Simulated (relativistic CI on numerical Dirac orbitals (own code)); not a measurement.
**Electric-dipole lines of Ac⁵⁰⁺**

Calculated at this level of theory: Dirac-Coulomb-Breit CI, orbitals from a KLI potential per configuration, QED by a radiative potential, unscaled Slater integrals (own radial code, finite nucleus).

Configurations in the expansion (outside the closed core [Ar] 3d10): 4s²4p⁶4d³, 4s²4p⁶4d²4f, 4s²4p⁵4d⁴, 4s²4p⁵4d³4f, 4s4p⁶4d⁴, 4s4p⁶4d³4f, 4s²4p⁶4d²5s, 4s²4p⁶4d4f5s, 4s²4p⁶4d²5p, 4s²4p⁵4d³5s, 4p⁶4d⁴4f, 4s²4p⁶4d²5f, 4s4p⁶4d²4f5s, 4s²4p⁶4d5s5p, 4s²4p⁶4d²6s, 4s²4p⁶4d²6p, 4s²4p⁶4d²6f, 4s²4p⁶4d²7p, 4s²4p⁶4d4f², 4s²4p⁶4f³, 4s²4p⁵4d4f³, 4s4p⁶4d4f³, 4s²4p⁶4f²5s, 4p⁶4d⁵, 4p⁵4d⁶, 4p⁵4d⁵4f, 4s²4p⁶4d5s², 4s²4p⁶4f5s², 4s²4p⁵4d4f5s², 4s4p⁶4d4f5s². Double excitations out of closed p, d and f shells are left out; levels of such configurations are missing from the list, as are those of other unlisted configurations, and high levels can miss mixing partners. These lack a partner that the ground configuration has and come out too high: 4s²4p⁶4d²5p, 4s²4p⁵4d³5s, 4s²4p⁶4d²5f, 4s²4p⁶4d²6s, 4s²4p⁶4d²6p.

| λ vac (nm) | Lower | Upper | A (s⁻¹) | gf | Branching (%) |
| --- | --- | --- | --- | --- | --- |
| 2.4506 | 4s²4p⁶4d³ ²G7/2 [5] | 4s²4p⁵4d⁴ ²D°5/2 [257] | 4.64e+12 | 2.51e+00 | 37.8 |
| 2.4653 | 4s²4p⁶4d³ ²H9/2 [4] | 4s²4p⁵4d⁴ ²F°7/2 [253] | 7.05e+12 | 5.14e+00 | 57.3 |
| 2.4924 | 4s²4p⁶4d³ ⁴F7/2 [8] | 4s²4p⁵4d⁴ ²F°5/2 [377] | 5.00e+12 | 2.80e+00 | 63.7 |
| 2.5096 | 4s²4p⁶4d³ ⁴F3/2 [1] | 4s²4p⁵4d⁴ ⁴D°1/2 [218] | 1.11e+13 | 2.09e+00 | 99.4 |
| 2.5139 | 4s²4p⁶4d³ ²D5/2 [7] | 4s²4p⁵4d⁴ ²D°5/2 [257] | 5.94e+12 | 3.38e+00 | 48.4 |
| 2.5800 | 4s²4p⁶4d³ ²G7/2 [5] | 4s²4p⁵4d⁴ ²G°7/2 [233] | 3.09e+12 | 2.47e+00 | 55.2 |
| 2.5806 | 4s²4p⁶4d³ ⁴F5/2 [2] | 4s²4p⁵4d⁴ ⁴D°3/2 [229] | 4.04e+12 | 1.61e+00 | 67.1 |
| 2.5828 | 4s²4p⁶4d³ ²H9/2 [4] | 4s²4p⁵4d⁴ ²H°9/2 [232] | 4.84e+12 | 4.84e+00 | 83.3 |
| 3.5669 | 4s²4p⁶4d³ ²G7/2 [5] | 4s²4p⁶4d²4f ²H°9/2 [166] | 1.62e+12 | 3.08e+00 | 55.6 |
| 3.5685 | 4s²4p⁶4d³ ⁴F5/2 [2] | 4s²4p⁶4d²4f ⁴G°7/2 [155] | 1.96e+12 | 2.99e+00 | 48.3 |
| 3.5690 | 4s²4p⁶4d³ ⁴F3/2 [1] | 4s²4p⁶4d²4f ⁴G°5/2 [90] | 4.32e+12 | 4.95e+00 | 95.7 |
| 3.5770 | 4s²4p⁶4d³ ⁴F5/2 [2] | 4s²4p⁶4d²4f ⁴G°5/2 [154] | 1.76e+12 | 2.03e+00 | 56.2 |
| 3.5874 | 4s²4p⁶4d³ ⁴P3/2 [3] | 4s²4p⁶4d²4f ⁴D°3/2 [159] | 2.63e+12 | 2.03e+00 | 61.1 |
| 3.6094 | 4s²4p⁶4d³ ²H9/2 [4] | 4s²4p⁶4d²4f ²I°11/2 [160] | 3.86e+12 | 9.05e+00 | 99.6 |
| 3.6212 | 4s²4p⁶4d³ ²G7/2 [5] | 4s²4p⁶4d²4f ⁴G°9/2 [156] | 1.61e+12 | 3.17e+00 | 52.9 |
| 3.6278 | 4s²4p⁶4d³ ²G7/2 [5] | 4s²4p⁶4d²4f ⁴G°7/2 [155] | 2.03e+12 | 3.20e+00 | 50.1 |
| 3.6303 | 4s²4p⁶4d³ ⁴F3/2 [1] | 4s²4p⁶4d²4f ⁴D°3/2 [86] | 2.52e+12 | 1.99e+00 | 84.0 |
| 3.6559 | 4s²4p⁶4d³ ⁴F7/2 [8] | 4s²4p⁶4d²4f ²F°7/2 [197] | 1.65e+12 | 2.65e+00 | 45.5 |
| 3.6798 | 4s²4p⁶4d³ ⁴F7/2 [8] | 4s²4p⁶4d²4f ⁴G°9/2 [194] | 1.63e+12 | 3.31e+00 | 45.0 |
| 3.6831 | 4s²4p⁶4d³ ²D5/2 [7] | 4s²4p⁵4d⁴ ²D°5/2 [171] | 2.59e+12 | 3.17e+00 | 65.2 |
| 3.7026 | 4s²4p⁶4d³ ⁴F9/2 [9] | 4s²4p⁶4d²4f ⁴G°11/2 [195] | 1.87e+12 | 4.61e+00 | 57.0 |
| 3.7101 | 4s²4p⁶4d³ ⁴F9/2 [9] | 4s²4p⁶4d²4f ⁴G°9/2 [194] | 1.71e+12 | 3.52e+00 | 47.1 |
| 3.7311 | 4s²4p⁶4d³ ²H11/2 [13] | 4s²4p⁶4d²4f ²I°13/2 [198] | 2.64e+12 | 7.70e+00 | 100.0 |
| 3.7427 | 4s²4p⁶4d³ ²F7/2 [15] | 4s²4p⁶4d²4f ²G°9/2 [202] | 2.59e+12 | 5.45e+00 | 87.0 |
| 3.7593 | 4s²4p⁶4d³ ²H11/2 [13] | 4s²4p⁶4d²4f ⁴G°11/2 [195] | 1.36e+12 | 3.45e+00 | 41.5 |
| 3.8170 | 4s²4p⁶4d³ ²H9/2 [4] | 4s²4p⁶4d²4f ²G°9/2 [131] | 1.46e+12 | 3.18e+00 | 74.8 |
| 4.0337 | 4s²4p⁶4d³ ²H11/2 [13] | 4s²4p⁵4d⁴ ²G°9/2 [178] | 1.75e+12 | 4.27e+00 | 79.4 |
| 4.0805 | 4s²4p⁶4d³ ²G9/2 [17] | 4s²4p⁶4d²4f ²G°9/2 [210] | 2.03e+12 | 5.07e+00 | 98.9 |
| 4.1175 | 4s²4p⁶4d³ ²G9/2 [17] | 4s²4p⁶4d²4f ²H°11/2 [209] | 1.60e+12 | 4.86e+00 | 95.6 |
| 4.1780 | 4s²4p⁶4d³ ²H11/2 [13] | 4s²4p⁵4d⁴ ²H°11/2 [168] | 1.12e+12 | 3.50e+00 | 73.3 |

Terms are leading LS components. Brackets give the number of a level in order of energy, since labels repeat. The list gives strong lines, with weight on those to low levels, without lines whose two gauges differ by over a factor of 2.5, among the lowest 400 of 9109 levels, so that lines to higher ones, which can be the strongest, are missing. Levels whose partners in the same complex of configurations lie outside the list can be far off, and so can their lines. Rates are taken at the computed energies, electric ones in the length gauge.

At this charge energies of transitions that change n are usually good to better than 1 %, and those within a shell (Δn = 0) to a few per cent.

LS names give the leading component of a level, which can be under half, so a name can repeat, a term be missing and a line seem to break the LS rules.

Cost: the run behind this needed 21 s of wall time on one thread of Arm Neoverse N1. The host was shared with other jobs, which can slow a run.
